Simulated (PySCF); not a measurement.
Species: CH₉GeOPSi.
SMILES with atom numbers: `[CH3:1][SiH2:2][O:3][GeH2:4][PH2:5]` (hydrogens: H6, H7, H8 on C1; H9, H10 on Si2; H11, H12 on Ge4; H13, H14 on P5)

Method: PBE0-D3(BJ)/def2-SVP geometry optimisation, gas phase in PySCF 2.14.0; density fitting, grid level 1; the optimiser is geomeTRIC in internal coordinates, started from a GFN2-xTB structure with every atom displaced at random (about 0.01 Å).

Step 2: E = -76885.0799 eV
```
atom  x, y, z in Å  |  force x, y, z in eV/Å
C1     -2.1240   -0.4468   -0.2990   -0.017   0.025  -0.036
Si2    -1.1154   -0.1899    1.2564    0.056   0.003  -0.057
O3      0.1152    0.8928    1.0021   -0.072   0.088   0.067
Ge4     1.5222    1.2143   -0.0261    0.027  -0.033  -0.031
P5      3.0427   -0.5393    0.0174   -0.050   0.003   0.017
H6     -2.5894    0.4993   -0.6180    0.014  -0.007   0.002
H7     -2.9300   -1.1784   -0.1297    0.006  -0.015   0.010
H8     -1.5013   -0.8138   -1.1308    0.000  -0.019   0.023
H9     -1.9826    0.3634    2.3385    0.011  -0.007   0.011
H10    -0.5499   -1.4986    1.7178   -0.003  -0.023  -0.008
H11     2.1608    2.4942    0.5365    0.001  -0.014   0.012
H12     1.0415    1.4287   -1.4765   -0.016  -0.008   0.001
H13     2.0415   -1.4982   -0.3349    0.020   0.003  -0.006
H14     2.8601   -0.7456    1.4198    0.023   0.004  -0.007
```

Step 3: E = -76885.0831 eV
```
atom  x, y, z in Å  |  force x, y, z in eV/Å
C1     -2.1106   -0.4447   -0.3038   -0.024   0.013   0.010
Si2    -1.1119   -0.1838    1.2571    0.040  -0.045  -0.031
O3      0.1090    0.9101    1.0143    0.001   0.128   0.043
Ge4     1.5137    1.2182   -0.0245   -0.022  -0.090  -0.002
P5      3.0200   -0.5476    0.0126   -0.005   0.011  -0.003
H6     -2.5791    0.4982   -0.6262    0.001  -0.008  -0.008
H7     -2.9100   -1.1837   -0.1350   -0.006  -0.001   0.000
H8     -1.4804   -0.8115   -1.1290    0.013  -0.016   0.000
H9     -1.9804    0.3574    2.3437   -0.009  -0.011   0.004
H10    -0.5389   -1.4930    1.7104   -0.003  -0.012  -0.007
H11     2.1670    2.4912    0.5304    0.013   0.017   0.019
H12     1.0169    1.4282   -1.4689   -0.004   0.002  -0.022
H13     2.0156   -1.5068   -0.3256    0.000   0.002  -0.003
H14     2.8608   -0.7501    1.4178    0.006   0.009  -0.001
```

Problem. Estimate the geometry and energy of step 4. (The exact step hangs on the optimiser's Hessian estimate; all steps are aligned on step 3, rigid shifts and turns removed.)

Solution. E = -76885.0879 eV, largest force 0.174 eV/Å
```
atom  x, y, z in Å  |  force x, y, z in eV/Å
C1     -2.0802   -0.4398   -0.3122   -0.005  -0.009   0.060
Si2    -1.1004   -0.1705    1.2598   -0.022  -0.108   0.010
O3      0.0956    0.9551    1.0445    0.096   0.144  -0.007
Ge4     1.4934    1.2233   -0.0209   -0.065  -0.108   0.032
P5      2.9677   -0.5678    0.0018    0.050   0.013  -0.031
H6     -2.5592    0.4941   -0.6434   -0.011  -0.006  -0.017
H7     -2.8655   -1.1948   -0.1471   -0.021   0.017  -0.011
H8     -1.4328   -0.8033   -1.1249    0.015  -0.003  -0.027
H9     -1.9808    0.3344    2.3538   -0.025  -0.011  -0.007
H10    -0.5063   -1.4790    1.6922    0.005   0.011  -0.003
H11     2.1859    2.4823    0.5150    0.010   0.037   0.013
H12     0.9693    1.4258   -1.4562    0.012   0.016  -0.029
H13     1.9496   -1.5227   -0.3017   -0.021   0.000   0.007
H14     2.8553   -0.7549    1.4127   -0.018   0.009   0.009
```

The energy changes by -0.0048 eV. The first-order estimate −F·Δx gives -0.0062 eV and the mean of the old and new forces, exact on a quadratic surface, -0.0038 eV. The step makes an angle of 78° with the force vector and moves no atom by more than 0.072 Å.

The cost below is that of the whole optimisation. The run took 1.9 min of wall time on Arm Neoverse V1, one thread, shared host with 32 logical CPUs at a one-minute load of 29, and the process peaked at 0.55 GiB of memory.
